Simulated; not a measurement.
Neutral meitnerium, configuration [Hg] 5f14 6p5.5 6d7.5 7s2 (fractional occupations, a model configuration). All-electron calculation, scalar-relativistic Kohn-Sham, PBE, spin-polarised, spherical densities, point nucleus; open shells are filled with parallel spins first (spin-orbit coupling, left out, can overturn this in heavy ions). Program: a radial shooting solver on a logarithmic mesh with Libxc functionals.

X-ray form factor f0, the Fourier transform of the density (f0(0) = 109):

sin(theta)/lambda (1/angstrom),f0 (electrons)
0.05,107.546
0.1,103.732
0.15,98.690
0.2,93.343
0.25,88.155
0.3,83.281
0.4,74.529
0.5,66.998
0.6,60.562
0.8,50.452
1,43.130
1.25,36.529
1.5,31.534
2,23.706

Run time: the calculation behind this took 0.41 s on one thread (processor not recorded).
